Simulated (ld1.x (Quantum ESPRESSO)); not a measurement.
# Configuration tests for astatine (ultrasoft)

* Element: astatine
* Generator: ld1.x (Quantum ESPRESSO) 7.5
* Type: ultrasoft
* Functional: PBE
* Relativity: scalar-relativistic
* Frozen core: [Xe] 4f14
* Valence charge: 17
* Reference configuration: 5d10 6s2 6p5
* Partial waves: 6s (bound): rcut 1.45, rcutus 1.80 bohr; 6s channel at -0.75 Ry: rcut 1.45, rcutus 1.80 bohr; 6p (bound): rcut 1.40, rcutus 1.85 bohr; 6p channel at 1 Ry: rcut 1.40, rcutus 1.85 bohr; 5d (bound): rcut 0.95, rcutus 1.20 bohr; 5d channel at -1.05 Ry: rcut 0.95, rcutus 1.20 bohr
* Local potential: all-electron potential smoothed inside 1.25 bohr (lloc = -1)
* Core correction: a·sin(br)/r model core inside 1.20 bohr
* Augmentation charge: PSQ, radius 0.95 bohr

Energies are relative to the spin-unpolarised reference configuration 5d10 6s2 6p5; without spin polarisation the order of configurations can differ from experiment. Not all tests gave a result: test run stopped at test 4 of 7 (negative rho).

```csv
valence configuration,charge,ΔE all-electron (eV),error AE − PS (meV)
5d10 6s2 6p4,+1,10.484,-825
5d10 6s2 6p3,+2,29.187,-1040
5d10 6s2 6p2,+3,56.813,-1326
```

Levels in the configuration 5d10 6s2 6p3:

```
level  all-electron (eV)  pseudo (eV)
   5d            -58.653      -58.843
   6s            -37.239      -37.357
   6p            -23.073      -23.312
```

Note: ghost states, extra bound levels that the all-electron valence spectrum of the same l lacks: s at -311.6 eV, p at -109.4 eV. A true bound ghost makes a file unfit for plane-wave use.

The run behind this took 2.2 s on one thread (processor not recorded).
